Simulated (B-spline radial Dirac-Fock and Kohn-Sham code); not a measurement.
## Radiative decay of the 3d3/2 hole in Cm⁺

System: curium as Cm⁺, 1s2 2s2 2p6 3s2 3p6 3d10 4s2 4p6 4d10 4f14 5s2 5p6 5d10 5f6 6s2 6p6 6d1 7s2 (not the ground configuration).

The run's input, task.json:

```json
{"items": [{
  "Z": 96,
  "q": 1,
  "cfg": [[1, 0, 2], [2, 0, 2], [2, 1, 6], [3, 0, 2], [3, 1, 6], [3, 2, 10], [4, 0, 2], [4, 1, 6], [4, 2, 10], [4, 3, 14], [5, 0, 2], [5, 1, 6], [5, 2, 10], [5, 3, 6], [6, 0, 2], [6, 1, 6], [6, 2, 1], [7, 0, 2]],
  "A": 247,
  "rrms": 5.8153,
  "do": ["binding", "quiet", "decay"],
  "holes": ["K", "L1", "L2", "L3", "M1", "M2", "M3", "M4", "M5", "N1", "N2", "N3", "N4", "N5", "N6", "N7"]
}]}
```

Run with: `python xray_run.py task.json out`

Model: a relativistic independent-particle model: LDA orbitals of the hole state, radiative multipoles to third order, Auger rates from the Coulomb interaction with a continuum orbital, Dirac-Fock energies. Program: a B-spline atomic structure program.

```tsv
line	multipole	energy (eV)	width (meV)	share (%)
M4-N2	E1	2718.1	9.45	3.94
M4-N3	E1	3013.6	0.781	0.325
M4-N6	E1	3738.8	217	90.2
M4-O2	E1	3913.0	2.27	0.945
M4-O3	E1	3985.6	0.190	0.0789
M4-P2	E1	4199.7	0.421	0.175
M4-O6	E1	4227.3	10.3	4.29
```

The listed lines hold 100.0 % of the radiative rate. The radiative width is 0.240 eV in the length form and 0.242 eV in the velocity form; the two differ because the transition energies are not eigenvalue differences of the potential that gave the orbitals.

Values without a named source are computed, but for edge energies of neutral atoms, which are taken from tables.
